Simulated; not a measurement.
```yaml
crystal:
  periodic: [false, false, false]
  atoms:
    - {symbol: C, position_ang: [-1.729184, 1.013956, 1.197304]}
    - {symbol: C, position_ang: [-0.648918, 1.680181, 0.395428]}
    - {symbol: N, position_ang: [0.087753, 1.177125, -0.479169]}
    - {symbol: In, position_ang: [0.414940, -0.617649, -1.389993]}
    - {symbol: C, position_ang: [2.005609, -1.779459, -0.540979]}
    - {symbol: H, position_ang: [-2.687439, 1.518117, 1.034644]}
    - {symbol: H, position_ang: [-1.826984, -0.039577, 0.926045]}
    - {symbol: H, position_ang: [-1.510471, 1.092193, 2.267371]}
    - {symbol: H, position_ang: [-0.524958, 2.752040, 0.643033]}
    - {symbol: H, position_ang: [-0.425279, -0.833881, -2.873990]}
    - {symbol: H, position_ang: [2.788624, -1.953942, -1.280593]}
    - {symbol: H, position_ang: [1.625921, -2.750060, -0.216166]}
    - {symbol: H, position_ang: [2.430385, -1.259045, 0.317086]}
basis:
  gaussian: {orbitals: def2-SVP, nuclear_model: gaussian, point_charges: [{charge: 0.50, position_ang: [6.739, 0.937, 0.096]}]}
total_charge: -1
magnetization: {spin_polarized: true, initial_magnetization: 2}
hamiltonian: {xc: {name: B2GP-PLYP}}
output: {forces: true}
```

```sh
$ dft run in.yaml --threads 4 --pin off --events-out ev --progress --plain --max-ram 10444MiB
```

Shortened log:

```
Error: a molecule whose nuclei and cores have a total charge of 54 cannot have a net charge of -1 together with 2 unpaired electrons
```

In this input the number of unpaired electrons doesn't fit the electron count. The program refused the input.
